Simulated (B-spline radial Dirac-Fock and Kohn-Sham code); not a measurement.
## Scattering functions of Ds⁷⁴⁺

System: the Ds⁷⁴⁺ ion, 1s2 2s2 2p6 3s2 3p6 3d10 4s2 4p6 (predicted ground configuration).

The run's input, task.json:

```json
{"items": [{
  "Z": 110,
  "q": 74,
  "cfg": [[1, 0, 2], [2, 0, 2], [2, 1, 6], [3, 0, 2], [3, 1, 6], [3, 2, 10], [4, 0, 2], [4, 1, 6]],
  "A": 282,
  "rrms": 6.0522,
  "do": ["scatter"],
  "s": [0.0, 0.05, 0.1, 0.15, 0.2, 0.25, 0.3, 0.35, 0.4, 0.45, 0.5, 0.6, 0.7, 0.8, 0.9, 1.0, 1.1, 1.2, 1.4, 1.6, 1.8, 2.0, 2.5, 3.0, 3.5, 4.0, 5.0, 6.0],
  "pz": [0, 0.1, 0.2, 0.3, 0.4, 0.5, 0.6, 0.8, 1.0, 1.2, 1.4, 1.6, 1.8, 2.0, 2.5, 3.0, 4.0, 5.0, 7.0, 10.0, 15.0, 20.0, 30.0, 40.0, 60.0, 100.0],
  "hv_scatter": [2000, 5000, 8047.8, 17479.3, 20000, 50000, 100000, 1000000]
}]}
```

Launch: `python xray_run.py task.json out`

These are calculated numbers from a radial finite-basis atomic code; the model is relativistic Hartree-Fock (Dirac-Fock) wave functions, averaged over the configuration. f₀ is the Fourier transform of the spherical electron density, S the Waller-Hartree incoherent function, and s = sin θ/λ. The electron scattering factor follows from the Mott-Bethe formula f_e = 0.023934 Å⁻¹·(Z − f₀)/s².

```
s (Å⁻¹)      f₀       S  f_e (Å)
      0  36.000   0.000        –
   0.05  35.986   0.014  708.580
    0.1  35.944   0.057  177.245
   0.15  35.875   0.127   78.850
    0.2  35.778   0.225   44.411
   0.25  35.654   0.350   28.471
    0.3  35.503   0.500   19.811
   0.35  35.327   0.675   14.590
    0.4  35.125   0.872   11.200
   0.45  34.899   1.091    8.876
    0.5  34.650   1.330    7.214
    0.6  34.085   1.861    5.047
    0.7  33.439   2.451    3.740
    0.8  32.722   3.087    2.890
    0.9  31.943   3.754    2.306
      1  31.115   4.443    1.888
    1.1  30.247   5.143    1.578
    1.2  29.351   5.846    1.340
    1.4  27.512   7.242    1.007
    1.6  25.672   8.601    0.788
    1.8  23.891   9.911    0.636
      2  22.212  11.164    0.525
    2.5  18.589  13.991    0.350
      3  15.776  16.320    0.251
    3.5  13.566  18.220    0.188
      4  11.745  19.855    0.147
      5   8.883  22.700    0.097
      6   6.951  25.089    0.069
```

f₀ starts at the number of electrons, 36, and has fallen to half at s ≈ 2.60 Å⁻¹. The sum of ⟨r²⟩ over the electrons is 0.7586 bohr². For an ion f_e diverges as s goes to zero, because of the net charge.
